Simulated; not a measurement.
Results of a calculation; reference values are marked as such.
Lv, configuration [Rn] 5f14 6d10 7s2 7p4 (a chosen configuration; the ground configuration is not known). Level of theory: scalar-relativistic Kohn-Sham, PBE, spin-unpolarised, spherical densities, finite nucleus; Fermi nuclear charge, rms radius 6.12 fm (estimated from 0.836 A^(1/3) + 0.57 fm) (a radial shooting solver on a logarithmic mesh with Libxc functionals).

Unscreened Slater integrals over Kohn-Sham orbitals (cm^-1).

| integral | value |
|---|---|
| F0(7p,7p) | 65233 |
| F2(7p,7p) | 34969 |
| F0(7p,7s) | 76589 |
| G1(7p,7s) | 35396 |
| F0(7p,6d) | 80808 |
| F2(7p,6d) | 26522 |
| G1(7p,6d) | 10767 |
| G3(7p,6d) | 8786.9 |
| F0(7p,6p) | 83136 |
| F2(7p,6p) | 19233 |
| G0(7p,6p) | 2762.9 |
| G2(7p,6p) | 3880.1 |
| F0(7s,7s) | 101050 |
| F0(7s,6d) | 114270 |
| G2(7s,6d) | 37852 |
| F0(7s,6p) | 121490 |
| G1(7s,6p) | 15338 |
| F0(6d,6d) | 140860 |
| F2(6d,6d) | 75740 |
| F4(6d,6d) | 51330 |
| F0(6d,6p) | 158460 |
| F2(6d,6p) | 80086 |
| G1(6d,6p) | 91404 |
| G3(6d,6p) | 58050 |
| F0(6p,6p) | 187760 |
| F2(6p,6p) | 103110 |

Derived for the open shells (J is the average intra-shell exchange parameter used in DFT+U). 7p: J = F2/5 = 6994 cm^-1.

Cost: the calculation behind this took 0.25 s of wall time on one thread (processor not recorded).
